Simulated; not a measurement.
One start relaxed at several levels (unnamed code in def2-TZVP with def2 ECPs; no orbitals frozen; PBE unrestricted, r2SCAN unrestricted, B3LYP (VWN5) unrestricted, PBE0 unrestricted, CCSD(T) unrestricted): OsH4, multiplicity 1.

```xyz
5

Os     0.0364     0.0429    -0.0160
H      1.7657    -0.0245     0.0544
H     -0.0131     1.7220    -0.0227
H     -1.7719     0.0014    -0.0350
H     -0.0171    -1.7418     0.0193
```
Charge 0, spin multiplicity 1.

CCSD(T) started from a stationary point reached with PBE0/def2-TZVP with def2 ECPs. Bonds are judged by distance (1.2 times the sum of covalent radii, 1.32 for bridging hydrogen, 1.5 where pieces are held stiffly; atoms across a flat four-ring of two O, N, S or halogen bridges, and doubly bridged s-block atoms, are not joined).

```csv
level,first stationary point,lowering from it (kcal/mol),final structure,point group,Os–H bonds (Å),lowest mode (cm⁻¹),"rough cost (core-s, shared machine)"
PBE,minimum,0.0,"same bonds, four-coordinate with largest angles of 110° and 110°",C4v,1.574,606,90
r2SCAN,minimum,0.0,"same bonds, four-coordinate with largest angles of 111° and 111°",C4v,1.564 to 1.565,610,200
B3LYP (VWN5),minimum,0.0,"same bonds, four-coordinate with largest angles of 112° and 112°",C4v,1.574,605,100
PBE0,minimum,0.0,"same bonds, four-coordinate with largest angles of 110° and 110°",C4v,1.562 to 1.563,598,100
CCSD(T),minimum,0.0,"same bonds, four-coordinate with largest angles of 110° and 110°",C4v,1.569,596,1000 (from a pre-relaxed start)
```

No other multiplicity that converged ends lower. Spin–orbit coupling is left out, which matters for heavy atoms.
PBE, r2SCAN, B3LYP (VWN5), PBE0: At the end point <S²> = 0.00.
CCSD(T): At the end point <S²> of the reference = 0.00.
CCSD(T): Frozen orbitals beyond the core potentials: 0.
